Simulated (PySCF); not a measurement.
C$_{5}$H$_{5}$Ga, charge +1, doublet, geometry from GFN2-xTB (such geometries of metal compounds can be far from the true shape) (a state made from the parent by changing its charge; the spin is typed, not shown lowest); PySCF with B3LYP/STO-3G.

The PySCF input:
```python
from pyscf import gto, scf, dft

mol = gto.Mole()
mol.atom = '''
    Ga    0.93675158    0.07776836   -1.05798023
    C    -0.32698131   -1.11250404    1.29534839
    C    -1.31663158   -0.99485596    0.34478686
    C    -1.61951662    0.43170574    0.18146937
    C    -0.80506532    1.13922926    1.03756253
    C    -0.02456105    0.19728901    1.76884988
    H     0.05460304   -2.02582097    1.71664318
    H    -1.87125964   -1.79368254   -0.11821754
    H    -2.42617829    0.81993511   -0.41743310
    H    -0.84184930    2.19639010    1.23327053
    H     0.60192030    0.42717498    2.61502190
'''
mol.basis = 'sto-3g'
mol.charge = 1
mol.spin = 1
mol.verbose = 4
mol.build()

mf = dft.UKS(mol)
mf.xc = 'b3lyp'
mf.kernel()
```

Output, abridged:

```
PySCF version 2.14.0

[INPUT] verbose = 4
[INPUT] num. atoms = 11
[INPUT] num. electrons = 65
[INPUT] charge = 1
[INPUT] spin (= nelec alpha-beta = 2S) = 1
[INPUT] symmetry False subgroup None
[INPUT] Mole.unit = angstrom
[INPUT] Symbol           X                Y                Z      unit          X                Y                Z       unit  Magmom
[...]
nuclear repulsion = 341.12574186013
number of shells = 28
number of NR pGTOs = 144
number of NR cGTOs = 48
basis = sto-3g
ecp = {}

******** <class 'pyscf.dft.uks.UKS'> ********
method = UKS
initial guess = minao
damping factor = 0
level_shift factor = 0
DIIS = <class 'pyscf.scf.diis.CDIIS'>
diis_start_cycle = 1
diis_space = 8
diis_damp = 0
SCF conv_tol = 1e-09
SCF conv_tol_grad = None
SCF max_cycles = 50
direct_scf = True
direct_scf_tol = 1e-13
number electrons alpha = 33  beta = 32
XC library pyscf.dft.libxc version 7.1.2
    S. Lehtola, C. Steigemann, M. J. T. Oliveira, and M. A. L. Marques,  SoftwareX 7, 1–5 (2018)
XC functionals = b3lyp
    P. J. Stephens, F. J. Devlin, C. F. Chabalowski, and M. J. Frisch,  J. Phys. Chem. 98, 11623 (1994)
radial grids:
    Treutler-Ahlrichs [JCP 102, 346 (1995); DOI:10.1063/1.469408] (M4) radial grids

becke partition: Becke, JCP 88, 2547 (1988); DOI:10.1063/1.454033
pruning grids: <function nwchem_prune>
grids dens level: 3
symmetrized grids: False
atomic radii adjust function: <function treutler_atomic_radii_adjust>
small_rho_cutoff = 0
Set gradient conv threshold to 3.16228e-05
tot grids = 140536
init E= -2091.99469248617

cycle= 1 E= -2092.56137193113  delta_E= -0.567  |g|= 0.541  |ddm|= 3.23
cycle= 2 E= -2041.11520738466  delta_E= 51.4  |g|= 2.79  |ddm|= 6.22
cycle= 3 E= -2092.86787640415  delta_E= -51.8  |g|= 0.25  |ddm|= 6.21
cycle= 4 E= -2092.76966278704  delta_E= 0.0982  |g|= 0.392  |ddm|= 0.628
cycle= 5 E= -2092.84222273328  delta_E= -0.0726  |g|= 0.379  |ddm|= 0.374
cycle= 6 E= -2092.84339754263  delta_E= -0.00117  |g|= 0.378  |ddm|= 0.00391
cycle= 7 E= -2092.91873022401  delta_E= -0.0753  |g|= 0.34  |ddm|= 0.254
cycle= 8 E= -2092.99414778731  delta_E= -0.0754  |g|= 0.244  |ddm|= 0.28
cycle= 9 E= -2093.06825544418  delta_E= -0.0741  |g|= 0.0947  |ddm|= 0.481
cycle= 10 E= -2093.07375887456  delta_E= -0.0055  |g|= 0.064  |ddm|= 0.279
cycle= 11 E= -2093.07747775289  delta_E= -0.00372  |g|= 0.026  |ddm|= 0.102
cycle= 12 E= -2093.07735296108  delta_E= 0.000125  |g|= 0.027  |ddm|= 0.0174
[...]
cycle= 22 E= -2093.07870275025  delta_E= 8.58e-06  |g|= 0.00626  |ddm|= 0.106
cycle= 23 E= -2093.07869846142  delta_E= 4.29e-06  |g|= 0.00556  |ddm|= 0.075
cycle= 24 E= -2093.07874258833  delta_E= -4.41e-05  |g|= 0.00327  |ddm|= 0.0202
cycle= 25 E= -2093.07874301252  delta_E= -4.24e-07  |g|= 0.00355  |ddm|= 0.00593
cycle= 26 E= -2093.07876632258  delta_E= -2.33e-05  |g|= 0.00181  |ddm|= 0.0187
cycle= 27 E= -2093.07877530545  delta_E= -8.98e-06  |g|= 0.000474  |ddm|= 0.0159
cycle= 28 E= -2093.07877655298  delta_E= -1.25e-06  |g|= 0.00046  |ddm|= 0.00199
cycle= 29 E= -2093.07878617294  delta_E= -9.62e-06  |g|= 0.00119  |ddm|= 0.0198
cycle= 30 E= -2093.0787949408  delta_E= -8.77e-06  |g|= 0.000431  |ddm|= 0.0134
cycle= 31 E= -2093.07882102958  delta_E= -2.61e-05  |g|= 0.000788  |ddm|= 0.0489
cycle= 32 E= -2093.07883463666  delta_E= -1.36e-05  |g|= 0.00249  |ddm|= 0.0521
cycle= 33 E= -2093.07883291695  delta_E= 1.72e-06  |g|= 0.0015  |ddm|= 0.0213
cycle= 34 E= -2093.07883199816  delta_E= 9.19e-07  |g|= 0.00154  |ddm|= 0.00449
cycle= 35 E= -2093.07879539493  delta_E= 3.66e-05  |g|= 0.00627  |ddm|= 0.0625
cycle= 36 E= -2093.07883494874  delta_E= -3.96e-05  |g|= 0.00172  |ddm|= 0.0544
cycle= 37 E= -2093.07883940351  delta_E= -4.45e-06  |g|= 0.00239  |ddm|= 0.0217
cycle= 38 E= -2093.07880723548  delta_E= 3.22e-05  |g|= 0.00605  |ddm|= 0.0507
cycle= 39 E= -2093.07884303311  delta_E= -3.58e-05  |g|= 0.00191  |ddm|= 0.0572
cycle= 40 E= -2093.07886949936  delta_E= -2.65e-05  |g|= 0.000708  |ddm|= 0.057
cycle= 41 E= -2093.07887592324  delta_E= -6.42e-06  |g|= 0.00132  |ddm|= 0.0274
cycle= 42 E= -2093.07887762625  delta_E= -1.7e-06  |g|= 0.000784  |ddm|= 0.00215
cycle= 43 E= -2093.07888033659  delta_E= -2.71e-06  |g|= 0.000519  |ddm|= 0.00755
cycle= 44 E= -2093.07888363138  delta_E= -3.29e-06  |g|= 0.00224  |ddm|= 0.0472
cycle= 45 E= -2093.07889062438  delta_E= -6.99e-06  |g|= 0.000541  |ddm|= 0.0112
cycle= 46 E= -2093.07888684858  delta_E= 3.78e-06  |g|= 0.00274  |ddm|= 0.0559
cycle= 47 E= -2093.07889271815  delta_E= -5.87e-06  |g|= 0.00201  |ddm|= 0.00561
cycle= 48 E= -2093.07889445471  delta_E= -1.74e-06  |g|= 0.00136  |ddm|= 0.0233
cycle= 49 E= -2093.07889912969  delta_E= -4.67e-06  |g|= 0.000143  |ddm|= 0.0184
cycle= 50 E= -2093.07889952335  delta_E= -3.94e-07  |g|= 0.000314  |ddm|= 0.00752
SCF not converged.
SCF energy = -2093.07889952335 after 50 cycles  <S^2> = 0.79493867  2S+1 = 2.0444448
```

Convergence was not reached.
